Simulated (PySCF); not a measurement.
Z-matrix (Å, degrees):
```
C
C 1 1.3561
H 2 1.0945 1 126.32
C 1 1.4369 2 128.50 3 0.01
C 4 1.3858 1 127.33 2 -179.93
H 5 1.0901 4 122.11 1 0.00
C 5 1.4166 6 124.47 4 -179.99
C 7 1.3722 5 112.44 6 180.00
H 8 1.0894 7 127.97 5 180.00
H 7 1.0906 8 123.30 9 0.00
C 2 1.4895 3 122.35 1 -180.00
C 11 1.3539 2 113.17 3 -180.00
H 12 1.0904 11 123.63 2 -180.00
H 11 1.0959 12 125.63 13 0.00
B 12 1.5600 13 130.98 11 -179.98
H 15 1.2071 12 128.49 13 0.01
S 8 1.7160 9 120.11 7 180.00
```
Charge 0, spin multiplicity 1.

**Question.** What HOMO, adiabatic ionisation energy (no zero-point term) and LUMO does ωB97X-D3(BJ)/def2-TZVP // PBE0-D3(BJ)/def2-SVP in PySCF give?

**Answer.** 
```
Item                                                 Value
------------------------------------------------  --------
HOMO                                              -7.87 eV
adiabatic ionisation energy (no zero-point term)   7.34 eV
LUMO                                              -0.97 eV
```
